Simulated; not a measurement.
Vertical singlet–triplet gap (eV) of eight compounds of closed-shell metals: PBE beside CAM-B3LYP, computed with an electronic-structure code for isolated molecules in the bases named; differences from unrounded values. The eight are the first of their class met in an unordered collection, after screening for sound electronic states; none was chosen by its value. Functionals give these values as differences of separate SCF runs (ΔSCF), EOM-CCSD as a root; each molecule has one DFT geometry for both levels.

| molecule | basis | CAM-B3LYP | PBE | difference |
|---|---|---|---|---|
| AlCl, SMILES [Cl][Al] (connectivity only; charge and spin as stated), neutral, multiplicity 1 | def2-TZVPD | 3.04 | 2.86 | -0.18 |
| BeCl2, SMILES [Cl][Be][Cl] | def2-TZVPD | 7.63 | [?] | [?] |
| Al(Me)(SH)2 (CH₅AlS₂), SMILES [SH][Al]([CH3])[SH] | def2-SVPD | 5.67 | 4.93 | -0.74 |
| Ga(F)2(OH)(SH2) (F₂GaH₃OS), SMILES S.[Ga]([F])([F])[OH] (of its parts, which are bonded in the computed structure), neutral, multiplicity 1 | def2-SVPD | 6.62 | 5.82 | -0.80 |
| Ga(H)(Br)(OMe) (CH4BrGaO), SMILES [Br][GaH][O]C | def2-SVPD | 5.70 | [?] | [?] |
| Al(F)(Me)(OSiH3) (CH6AlFOSi), SMILES [SiH3][O][Al]([F])[CH3] | def2-SVPD | 6.94 | 5.84 | -1.10 |
| Al(F)2(Cl)(NH3) (AlClF2H3N), SMILES N.[F][Al]([F])[Cl] (of its parts, which are bonded in the computed structure), neutral, multiplicity 1 | def2-SVPD | 7.84 | [?] | [?] |
| Al(Cl)(Br)(NH2) (AlBrClH2N), SMILES [NH2][Al]([Br])[Cl] | def2-SVPD | 5.73 | 5.10 | -0.63 |

Fill in the missing entries. (Estimate from the structure and the level; the computed values follow.)


- Al(F)2(Cl)(NH3) (AlClF2H3N), SMILES N.[F][Al]([F])[Cl] (of its parts, which are bonded in the computed structure), neutral, multiplicity 1, PBE: 7.00
- Al(F)2(Cl)(NH3) (AlClF2H3N), SMILES N.[F][Al]([F])[Cl] (of its parts, which are bonded in the computed structure), neutral, multiplicity 1, difference: -0.85
- BeCl2, SMILES [Cl][Be][Cl], PBE: 6.78
- BeCl2, SMILES [Cl][Be][Cl], difference: -0.84
- Ga(H)(Br)(OMe) (CH4BrGaO), SMILES [Br][GaH][O]C, PBE: 5.01
- Ga(H)(Br)(OMe) (CH4BrGaO), SMILES [Br][GaH][O]C, difference: -0.69

PBE lies below CAM-B3LYP in 8 and above it in 0 of the eight; the mean signed difference is -0.73 and the largest -1.10 eV.
